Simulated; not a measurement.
The numbers below are computed, except where a source is named.
Ac LXVII, configuration [Ar] 3d5.

Level of theory: non-relativistic Kohn-Sham, PBE, spin-polarised, spherical densities, point nucleus; open shells are filled with parallel spins first (spin-orbit coupling, left out, can overturn this in heavy ions); relativity is left out, which matters for an element this heavy (a radial shooting solver on a logarithmic mesh with Libxc functionals).

Energy parts (eV):
part                       energy
total                  -524733.80
kinetic                 524701.14
electron-nucleus      -1108282.54
Hartree                  65237.71
exchange-correlation     -6390.11

Orbitals (lengths in bohr, moments of r in powers of bohr; r(max) is where P^2 peaks; r(90%) holds 90 % of the orbital's charge):
orbital  occ.  eigenvalue (eV)  r(90%)      <r^2>   r(max)
1s up       1        -98498.00  0.0302  0.0003857  0.01128
1s down     1        -98497.52  0.0302  0.0003857  0.01128
2s up       1        -20763.89   0.108   0.005867  0.06095
2s down     1        -20727.43   0.108   0.005857  0.06090
2p up       3        -20253.72  0.0961   0.004309  0.04719
2p down     3        -20227.60  0.0960   0.004298  0.04714
3s up       1        -8143.794   0.245    0.03258   0.1607
3s down     1        -8114.366   0.245    0.03270   0.1609
3p up       3        -7926.303   0.236    0.02943   0.1502
3p down     3        -7893.352   0.237    0.02957   0.1504
3d up       5        -7557.153   0.209    0.02181   0.1162
3d down     0        -7512.344   0.210    0.02194   0.1164

The highest occupied level is 3d up at -7557.2 eV. The density falls to 0.001 e/bohr^3 at r = 0.52 bohr. The electron density at the nucleus is 5.065e+05 e/bohr^3. Virial ratio -V/T = 2.00006.

Run time: the run behind this took 0.09 s (wall time) on one thread (processor not recorded).
